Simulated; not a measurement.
Consider the ligand exchange at a Zn–N bond: `B[N](C)[ZnH]` + CH₃SH → `C[S][ZnH]` + `BNC`.

Calculated with an electronic-structure code (gas phase, PBE0-D4/def2-TZVP geometries, no zero-point term in ΔE). CCSD(T)/CBS is the MP2 limit (def2-TZVPP, def2-QZVPP) plus CCSD(T) − MP2 in def2-TZVPP, frozen cores. This one scheme is used for every species. DFT in def2-TZVPP. B3LYP here is the variant with VWN-RPA as its local correlation; programs differ in this. Scalar relativity is left out up to krypton.

```json
{"level": "PBE-D4", "ΔE (kJ/mol)": "-69.2", "difference from CCSD(T)/CBS": "-2.5"}
{"level": "r2SCAN-D4", "ΔE (kJ/mol)": "-68.2", "difference from CCSD(T)/CBS": "-1.5"}
{"level": "PBE0-D4", "ΔE (kJ/mol)": "-72.1", "difference from CCSD(T)/CBS": "-5.4"}
{"level": "B3LYP-D4", "ΔE (kJ/mol)": "-69.2", "difference from CCSD(T)/CBS": "-2.5"}
{"level": "ωB97X-V", "ΔE (kJ/mol)": "-67.1", "difference from CCSD(T)/CBS": "-0.4"}
{"level": "ωB97M-V", "ΔE (kJ/mol)": "-68.2", "difference from CCSD(T)/CBS": "-1.5"}
{"level": "B2PLYP", "ΔE (kJ/mol)": "-66.2", "difference from CCSD(T)/CBS": "0.5"}
{"level": "PBE", "ΔE (kJ/mol)": "-70.7", "difference from CCSD(T)/CBS": "-4.0"}
{"level": "r2SCAN", "ΔE (kJ/mol)": "-68.6", "difference from CCSD(T)/CBS": "-1.9"}
{"level": "PBE0", "ΔE (kJ/mol)": "-73.5", "difference from CCSD(T)/CBS": "-6.8"}
{"level": "B3LYP", "ΔE (kJ/mol)": "-71.7", "difference from CCSD(T)/CBS": "-5.0"}
{"level": "HF/def2-TZVPP", "ΔE (kJ/mol)": "-79.5", "difference from CCSD(T)/CBS": "-12.8"}
{"level": "MP2/def2-TZVPP", "ΔE (kJ/mol)": "-57.7", "difference from CCSD(T)/CBS": "9.0"}
{"level": "SCS-MP2/def2-TZVPP", "ΔE (kJ/mol)": "-57.7", "difference from CCSD(T)/CBS": "9.0"}
{"level": "CCSD/def2-TZVPP", "ΔE (kJ/mol)": "-60.0", "difference from CCSD(T)/CBS": "6.7"}
{"level": "CCSD(T)/def2-TZVPP", "ΔE (kJ/mol)": "-57.6", "difference from CCSD(T)/CBS": "9.1"}
{"level": "HF/def2-QZVPP", "ΔE (kJ/mol)": "-78.9", "difference from CCSD(T)/CBS": "-12.2"}
{"level": "MP2/def2-QZVPP", "ΔE (kJ/mol)": "-62.7", "difference from CCSD(T)/CBS": "4.0"}
{"level": "SCS-MP2/def2-QZVPP", "ΔE (kJ/mol)": "-62.7", "difference from CCSD(T)/CBS": "4.0"}
{"level": "HF/CBS(def2)", "ΔE (kJ/mol)": "-78.9", "difference from CCSD(T)/CBS": "-12.2"}
{"level": "MP2/CBS(def2)", "ΔE (kJ/mol)": "-66.7", "difference from CCSD(T)/CBS": "0.0"}
{"level": "CCSD/CBS(def2)", "ΔE (kJ/mol)": "-69.0", "difference from CCSD(T)/CBS": "-2.3"}
{"level": "CCSD(T)/CBS", "ΔE (kJ/mol)": "-66.7", "difference from CCSD(T)/CBS": "0"}
```

Largest T1 diagnostic among the species: 0.016.

In def2-TZVPP, CCSD(T) changes the Hartree–Fock value by +21.9 kJ/mol (the triples alone add +2.4 kJ/mol) and MP2 changes it by +21.8 kJ/mol.

CCSD(T)/CBS has its own doubt, a few kJ/mol, so smaller differences from it don't rank the levels.

Wall times of runs on species here (6 to 10 atoms): PBE-D4/def2-TZVPP single point (4 runs), 0.4 to 2.1 s each; B3LYP-D4/def2-TZVPP single point (4 runs), 0.5 to 3.7 s each; B97M-V/def2-TZVPP single point (3 runs), 0.9 to 4.7 s each; MP2/def2-QZVPP single point, 4.6 s; PBE0-D4/def2-TZVP relaxation (4 runs), 2.7 to 20 s each; PBE0-D4/def2-TZVP vibrational analysis (3 runs), 7.5 to 43 s each. They ran on 4 threads of various AMD EPYC, Arm Neoverse and Intel Xeon processors. The hosts were shared, and the program was a development build.
